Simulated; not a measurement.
The numbers below are computed, except where a source is named.
Charge is removed step by step from the 6d5/2 level of Ts, starting from [Rn] 5f14 6d(3/2: 4, 5/2: 6) 7s2 7p5. Level of theory: Dirac Kohn-Sham, PBE, spin-unpolarised, spherical densities, finite nucleus; open shells fill j = l - 1/2 first; Fermi nuclear charge, rms radius 6.13 fm (estimated from 0.836 A^(1/3) + 0.57 fm) (a radial shooting solver on a logarithmic mesh with Libxc functionals).

removed (e)  E - E(0) (eV)  eigenvalue (eV)  E minus straight line (eV)
0                    0.000          -27.274                       0.000
0.125                3.494          -28.629                      -0.622
0.25                 7.158          -30.013                      -1.073
0.375               10.998          -31.426                      -1.350
0.5                 15.016          -32.864                      -1.448
0.625               19.215          -34.325                      -1.365
0.75                23.598          -35.809                      -1.098
0.875               28.168          -37.314                      -0.643
1                   32.928          -38.839                       0.000

Removing the whole electron costs 32.928 eV by Delta-SCF, against 27.274 eV from minus the eigenvalue at the starting occupation. Slater's transition state (half an electron removed) gives 32.864 eV. Integrating minus the eigenvalue over the occupation (Janak's theorem) gives 32.928 eV. The mean slope of the eigenvalue, de/dn, is 11.6 eV per electron.

Timing: 9 timed runs behind this needed 0.16 to 0.18 s of wall time each (median 0.17 s), on one thread (processor not recorded).
